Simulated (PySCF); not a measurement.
**EPR parameters of C4H7F2OSi**

Species: C₄H₇F₂OSi (doublet state).
Cartesian coordinates in Å at the GFN2-xTB level; atoms count from 1:
```
atom  x, y, z in Å
F1    -2.174   -1.533   -0.564
C2    -1.737   -0.259   -0.292
C3    -0.241   -0.144   -0.547
C4     0.584   -1.099    0.326
O5     1.914   -0.655    0.400
Si6    2.177    0.913   -0.011
C7     0.290    1.265   -0.279
F8     0.027    2.091   -1.357
H9    -1.982   -0.060    0.757
H10   -2.299    0.417   -0.944
H11   -0.045   -0.375   -1.600
H12    0.172   -1.140    1.341
H13    0.586   -2.111   -0.086
H14    2.950    0.976   -1.246
H15   -0.226    1.722    0.574
```

The hyperfine couplings belong to this conformer and change with its torsions.

Identity: `FC[C@@H]1CO[SiH][C@H]1F` [radical].

The calculation used UKS B3LYP, pcH-1 on C F H O Si, non-relativistic, mean-field spin-orbit, GIAO (PySCF). Isolated species at its GFN2-xTB geometry (one conformer only). Couplings are sensitive to structure, and on GFN2-xTB geometries they can be far from those on DFT ones, by a factor of two or more for some ions and for spin on atoms past the first row. No stability test was run, so a lower SCF solution isn't excluded.

```
g1, g2, g3                      : 2.00206, 2.00231, 2.00368
g_iso                           : 2.00268
Form of g                       : rhombic: the two nearest values differ by 15 % of g3 − g1
⟨S²⟩                            : 0.7514 (exact 0.7500)
HOMO–LUMO gap, α and β orbitals : 5.76, 4.91 eV
Basis functions                 : 280
```

Hyperfine couplings atom by atom, in G; T1 to T3 are the principal values of the dipolar part; ρ(0) is the spin density at the nucleus (MHz turned into gauss with g_iso; 10 G = 1 mT):

| atom | isotope | a_iso | of which spin–orbit | T1 | T2 | T3 | Mulliken spin population | ρ(0) (bohr⁻³) |
| --- | --- | --- | --- | --- | --- | --- | --- | --- |
| F1 | 19F | 3.8 | 0.0 | -2.1 | -1.9 | 3.9 | 0.00 | 0.0025 |
| C2 | 13C | 1.6 | 0.0 | -0.2 | -0.1 | 0.3 | 0.00 | 0.0039 |
| C3 | 13C | 3.1 | 0.0 | -0.7 | -0.4 | 1.1 | 0.01 | 0.0077 |
| C4 | 13C | 2.9 | 0.0 | -0.6 | -0.6 | 1.1 | 0.00 | 0.0073 |
| O5 | 17O | -15.7 | 0.0 | -10.3 | 5.0 | 5.3 | 0.06 | 0.0724 |
| Si6 | 29Si | -216.2 | 0.3 | -53.9 | 26.2 | 27.7 | 0.81 | 0.6828 |
| C7 | 13C | 19.2 | 0.0 | -2.0 | -1.6 | 3.6 | 0.03 | 0.0479 |
| F8 | 19F | 9.4 | 0.0 | -9.3 | -7.9 | 17.1 | 0.01 | 0.0063 |
| H9 | 1H | 0.0 | 0.0 | -0.3 | -0.2 | 0.6 | 0.00 | 0.0000 |
| H10 | 1H | -0.1 | 0.0 | -0.3 | -0.2 | 0.5 | 0.00 | 0.0000 |
| H11 | 1H | 0.2 | 0.0 | -0.7 | -0.4 | 1.2 | 0.00 | 0.0001 |
| H12 | 1H | 1.2 | 0.0 | -0.7 | -0.7 | 1.4 | 0.00 | 0.0007 |
| H13 | 1H | 2.6 | 0.0 | -0.7 | -0.4 | 1.1 | 0.00 | 0.0017 |
| H14 | 1H | 63.3 | 0.0 | -2.7 | 0.2 | 2.5 | 0.08 | 0.0397 |
| H15 | 1H | -0.5 | 0.0 | -1.5 | -1.0 | 2.5 | 0.00 | -0.0003 |

The largest Mulliken spin populations are on Si6 (+0.81) and H14 (+0.08). Si6 is the only atom above +0.15. The angles at Si6 add up to 315.8°, so it is pyramidal.

Axes: g1 points within 15° of the Si6–H14 bond.

Under fast tumbling the dipolar parts average out, and these isotropic splittings remain: 1 × 1H (H14, I = 1/2, 2 lines) with 6.33 mT, 1 × 19F (F8, I = 1/2, 2 lines) with 0.94 mT, 1 × 19F (F1, I = 1/2, 2 lines) with 0.38 mT, 1 × 1H (H13, I = 1/2, 2 lines) with 0.26 mT, 1 × 1H (H12, I = 1/2, 2 lines) with 0.12 mT and 1 × 1H (H15, I = 1/2, 2 lines) with 0.05 mT.

The 17O coupling of O5 (-44.0 MHz) shows only in satellite lines or after enrichment, since that isotope makes up about 0.038 % of natural oxygen.

The 29Si coupling of Si6 (-605.9 MHz) shows only in satellite lines or after enrichment, since that isotope makes up about 4.7 % of natural silicon.

Run time: the PySCF run behind this (15 atoms in its input) needed 78 s of wall time on one thread of Intel Xeon at 2.6 GHz, with a peak memory of 0.96 GiB. The host was shared with other jobs.
